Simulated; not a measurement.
C₂H₅CuS⁺, that is Cu(C2H4)(SH) with one electron fewer. Total charge 1; doublet. Geometry PBE0-D4/def2-SVP; atoms count from 1.

```xyz
9

Cu    0.520    0.461   -0.544
C    -0.936   -1.059   -0.099
C    -0.572   -0.454    1.063
H    -1.819   -0.731   -0.662
H    -0.448   -1.981   -0.440
H     0.218   -0.871    1.700
H    -1.152    0.380    1.479
S     1.858    1.733   -1.751
H     2.331    2.522   -0.747
```

No other spin state of charge 1 was run.

Estimate the Mulliken populations from the PBE0/def2-TZVP orbitals of the program.


```tsv
atom	charge (e)	spin (α − β)	d electrons
Cu1	0.20	0.08	9.79
C2	-0.18	0.00	–
C3	-0.20	0.00	–
H4	0.21	0.00	–
H5	0.21	0.00	–
H6	0.21	0.00	–
H7	0.21	0.00	–
S8	0.12	0.95	–
H9	0.24	-0.02	–
```
Mulliken values and Mayer orders depend strongly on the basis.

Where does the spin sit?

Summed by element: Cu 0.08, C -0.01, H -0.02, S 0.95, of 1 unpaired in all. Largest on single atoms: S8 0.95, Cu1 0.08, H9 -0.02.

And the Mayer bond orders between bonded heavy atoms (over 0.3)?

Cu1–C2 0.42 (2.15 Å); Cu1–C3 0.44 (2.15 Å); Cu1–S8 0.94 (2.21 Å); C2–C3 1.53 (1.36 Å).
